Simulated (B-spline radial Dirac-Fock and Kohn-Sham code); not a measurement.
# Conversion-electron coefficients: U, 24.8 keV

Z = 92 (uranium), transition energy 24.8 keV. Calculated with a radial atomic solver, using a Dirac-Hartree-Slater potential of the neutral atom with a Latter tail (no hole, which puts coefficients of high multipoles low close above an edge), finite nucleus with surface currents. The K shell is not open to conversion at this energy. Subshells that would emit electrons below 1 keV are left out.

| subshell | electron energy (keV) | E1 | E3 | E5 | M3 | M4 |
| --- | --- | --- | --- | --- | --- | --- |
| L1 | 3.04 | 0.639 | 2360 | 29100 | 410000 | 2.95e+06 |
| L2 | 3.85 | 1.29 | 335000 | 3.10e+07 | 7710 | 37800 |
| L3 | 7.63 | 1.72 | 351000 | 9.54e+07 | 4.59e+06 | 2.98e+08 |
| M1 | 19.25 | 0.180 | 1950 | 1.22e+06 | 231000 | 6.80e+06 |
| M2 | 19.62 | 0.229 | 141000 | 2.22e+08 | 10000 | 269000 |
| M3 | 20.50 | 0.325 | 127000 | 1.62e+08 | 1.56e+06 | 1.61e+08 |
| M4 | 21.07 | 0.103 | 18700 | 1.44e+09 | 17700 | 1.79e+06 |
| M5 | 21.25 | 0.126 | 32100 | 1.47e+09 | 39500 | 4.47e+07 |
| total |  | 4.93 | 1.13e+06 | 4.94e+09 | 7.56e+06 | 6.03e+08 |

Problem. For a pure E3 transition, what fraction of decays emits a photon?

Solution. 1/(1 + α) = 8.84e-07 with the total α = 1.13e+06; the total includes the outer subshells that are not listed.
